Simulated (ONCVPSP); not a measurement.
## Scattering properties, ONCV potential for Np (Z = 93)

```
Element                 : Np
Generator               : ONCVPSP 4.0.1
Type                    : optimised norm-conserving Vanderbilt (ONCV)
Functional              : PBE
Relativity              : fully relativistic
Frozen core             : [Xe] 4f14 5d10
Valence charge          : 15
Reference configuration : 5f4 6s2 6p6 6d1 7s2
Partial waves           : 6s+7s: rc 2.65 bohr, ncon 4, nbas 8, qcut 4.9 1/bohr, 2 projectors; 6p: rc 2.45 bohr, ncon 4, nbas 8, qcut 5.4 1/bohr, 1 projector; 6d: rc 2.75 bohr, ncon 4, nbas 7, qcut 4.4 1/bohr, 2 projectors, debl 2.9 Ha; 5f: rc 1.90 bohr, ncon 3, nbas 8, qcut 12.5 1/bohr, 2 projectors, debl 2.5 Ha
Local potential         : polynomial inside 1.65 bohr (lpopt 5, dvloc0 0 Ha)
Core correction         : Teter function fitted to the true core (icmod 2), fcfact 0.15
```

Open shells are filled in proportion to 2j + 1.

The phase is arctan(r·R′/R) of the radial function R(r), unwrapped; energies in Ha, scanned from -3 to 5 Ha. A pole is an energy at which the radial function vanishes at the test radius. The pseudo phase is shifted by a multiple of π to meet the all-electron one at the reference energy, and phase errors are pseudo minus all-electron; the curves can meet again beyond the range given. Levels narrower than the energy grid can be missing from the lists of poles.

Question: For each channel, where are the poles, and over which energies does the pseudopotential scatter like the atom?

Answer:

```json
{"channel": "s", "radius (bohr)": "2.69", "reference energy (Ha)": "-0.16", "poles, all-electron": "-1.75, 1.97", "poles, pseudo": "-1.75, 0.86, 2.03", "unbroken range about the reference energy with phases within 0.05 rad": "below 0.8", "phase error 1 Ha above the reference energy (rad)": "-0.108"}
{"channel": "p3/2", "radius (bohr)": "2.49", "reference energy (Ha)": "-0.80", "poles, all-electron": "-0.35, 4.26", "poles, pseudo": "-0.37, 1.05, 4.96", "unbroken range about the reference energy with phases within 0.05 rad": "below 0.1", "phase error 1 Ha above the reference energy (rad)": "-0.070"}
{"channel": "p1/2", "radius (bohr)": "2.49", "reference energy (Ha)": "-1.15", "poles, all-electron": "-0.90, 3.47", "poles, pseudo": "-0.90, 1.38, 4.84", "unbroken range about the reference energy with phases within 0.05 rad": "below -0.2", "phase error 1 Ha above the reference energy (rad)": "-0.050"}
{"channel": "d5/2", "radius (bohr)": "2.79", "reference energy (Ha)": "-0.08", "poles, all-electron": "0.65, 4.31", "poles, pseudo": "0.65, 4.22", "unbroken range about the reference energy with phases within 0.05 rad": "below 4.9", "phase error 1 Ha above the reference energy (rad)": "-0.002"}
{"channel": "d3/2", "radius (bohr)": "2.79", "reference energy (Ha)": "-0.10", "poles, all-electron": "0.56, 4.16", "poles, pseudo": "0.56, 4.10", "unbroken range about the reference energy with phases within 0.05 rad": "below 5.0", "phase error 1 Ha above the reference energy (rad)": "-0.001"}
{"channel": "f7/2", "radius (bohr)": "1.93", "reference energy (Ha)": "-0.14", "poles, all-electron": "0.34", "poles, pseudo": "0.34", "unbroken range about the reference energy with phases within 0.05 rad": "the whole range", "phase error 1 Ha above the reference energy (rad)": "+0.000"}
{"channel": "f5/2", "radius (bohr)": "1.93", "reference energy (Ha)": "-0.17", "poles, all-electron": "0.27", "poles, pseudo": "0.27", "unbroken range about the reference energy with phases within 0.05 rad": "the whole range", "phase error 1 Ha above the reference energy (rad)": "+0.000"}
```

Note: no bound ghost flagged; GHOST(+) flagged for s at 24.1 eV.

Phases in the f5/2 channel:

| E (Ha) | all-electron | pseudo |
| --- | --- | --- |
| -2.98 | 1.302 | 1.302 |
| -2.76 | 1.288 | 1.288 |
| -2.54 | 1.272 | 1.272 |
| -2.32 | 1.252 | 1.252 |
| -2.10 | 1.228 | 1.228 |
| -1.88 | 1.197 | 1.197 |
| -1.66 | 1.157 | 1.157 |
| -1.44 | 1.101 | 1.101 |
| -1.22 | 1.016 | 1.017 |
| -1.00 | 0.875 | 0.875 |
| -0.78 | 0.591 | 0.591 |
| -0.56 | -0.040 | -0.040 |
| -0.34 | -0.847 | -0.847 |
| -0.12 | -1.271 | -1.271 |
| 0.10 | -1.473 | -1.473 |
| 0.32 | -1.593 | -1.593 |
| 0.54 | -1.680 | -1.680 |
| 0.76 | -1.755 | -1.755 |
| 0.98 | -1.829 | -1.829 |
| 1.20 | -1.912 | -1.911 |
| 1.42 | -2.014 | -2.014 |
| 1.64 | -2.156 | -2.156 |
| 1.86 | -2.371 | -2.371 |
| 2.08 | -2.711 | -2.711 |
| 2.30 | -3.188 | -3.188 |
| 2.52 | -3.653 | -3.652 |
| 2.74 | -3.974 | -3.973 |
| 2.96 | -4.173 | -4.173 |
| 3.18 | -4.301 | -4.301 |
| 3.40 | -4.389 | -4.388 |
| 3.62 | -4.452 | -4.452 |
| 3.84 | -4.501 | -4.500 |
| 4.06 | -4.539 | -4.539 |
| 4.28 | -4.571 | -4.570 |
| 4.50 | -4.597 | -4.596 |
| 4.72 | -4.620 | -4.619 |
| 4.94 | -4.640 | -4.639 |

The phases are scanned on a grid, which can step over a narrow ghost, so a range of agreement may be shorter than given.

Cost: the ONCVPSP run behind this took 8.8 s on one thread (processor not recorded).
